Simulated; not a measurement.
Values are calculated unless marked as measured or tabulated.
All-electron atom: Ac84+ in [He] 2s2 2p1 (the NIST ground configuration). Code: a radial shooting solver on a logarithmic mesh with Libxc functionals. Model: scalar-relativistic Kohn-Sham, exchange-only LDA, spin-polarised, spherical densities, point nucleus; open shells are filled with parallel spins first (spin-orbit coupling, left out, can overturn this in heavy ions).

Normalised radial functions P(r) = r R(r), r in bohr:

| r | 2p up | 3s up |
|---|---|---|
| 0.0006953 | 0.0205 | 0.4653 |
| 0.0009576 | 0.0343 | 0.5764 |
| 0.001319 | 0.0575 | 0.7060 |
| 0.001802 | 0.0949 | 0.8470 |
| 0.002481 | 0.1582 | 0.9977 |
| 0.003417 | 0.2623 | 1.1359 |
| 0.004668 | 0.4254 | 1.2266 |
| 0.006428 | 0.6883 | 1.2229 |
| 0.008852 | 1.0878 | 1.0507 |
| 0.01209 | 1.6436 | 0.6482 |
| 0.01665 | 2.3880 | -0.0419 |
| 0.02293 | 3.2303 | -0.9295 |
| 0.03133 | 3.9384 | -1.6923 |
| 0.04315 | 4.2069 | -1.8339 |
| 0.05942 | 3.7076 | -0.8208 |
| 0.08118 | 2.5398 | 1.1180 |
| 0.1118 | 1.2020 | 2.8338 |
| 0.154 | 0.3446 | 2.8672 |
| 0.2103 | 0.0525 | 1.5469 |
| 0.2896 | 0.0030 | 0.3958 |
| 0.3989 | 0.0000 | 0.0393 |

2p up: eigenvalue -26376 eV, 0 radial nodes, <r> = 0.0532 bohr, 90 % of the charge inside 0.0865 bohr. 3s up (empty): eigenvalue -12418.9 eV, 2 radial nodes at r = 0.0164, 0.0685 bohr, <r> = 0.138 bohr, 90 % of the charge inside 0.201 bohr.

The calculation behind this took 0.08 s of wall time on one thread (processor not recorded).
